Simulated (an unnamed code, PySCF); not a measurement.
Two conformers of C2H5BO (SMILES C=CBO), B3LYP-D3(BJ)/def2-TZVP minima.
Conformer 1 (charge 0, multiplicity 1):
```tsv
atom	x (Å)	y (Å)	z (Å)
C	1.6170	-0.0731	-0.0183
C	0.3838	-0.4168	-0.3993
B	-0.8681	0.2470	0.2148
O	-2.0990	-0.1455	-0.2132
H	1.7767	0.6877	0.7389
H	2.5098	-0.5262	-0.4359
H	0.2716	-1.1847	-1.1619
H	-0.7670	1.0962	1.0567
H	-2.8248	0.3154	0.2182
```
Conformer 2 (charge 0, multiplicity 1, Z-matrix in Å and degrees):
```
C
C 1 1.3349
H 2 1.0842 1 122.80
H 2 1.0870 3 115.20 1 178.47
H 1 1.0875 2 117.37 3 1.08
B 1 1.5598 5 118.63 2 -176.37
O 6 1.3576 1 122.69 5 -157.48
H 7 0.9648 6 113.79 1 3.48
H 6 1.1940 7 115.62 8 -177.13
```

No zero-point or thermal terms.

Rows in STO-3G carry no dispersion term and start afresh at each structure.

Codes used: unnamed code (Gaussian basis) for Hartree–Fock, density functionals and correlated methods; PySCF for STO-3G rows, the dispersion terms. Values without a source in brackets are computed.

### Question
Predict the electronic energy of conformer 2 less that of conformer 1 from HF/cc-pVQZ.

### Answer
3.1 kcal/mol

### Question
What is the computed electronic energy of conformer 2 less that of conformer 1 (r2SCAN-D3(BJ)/def2-TZVPP)?

### Answer
2.5 kcal/mol

### Question
Predict the electronic energy of conformer 2 less that of conformer 1 from HF/STO-3G.

### Answer
0.8 kcal/mol

The unnamed code is a quantum-chemistry and plane-wave program.
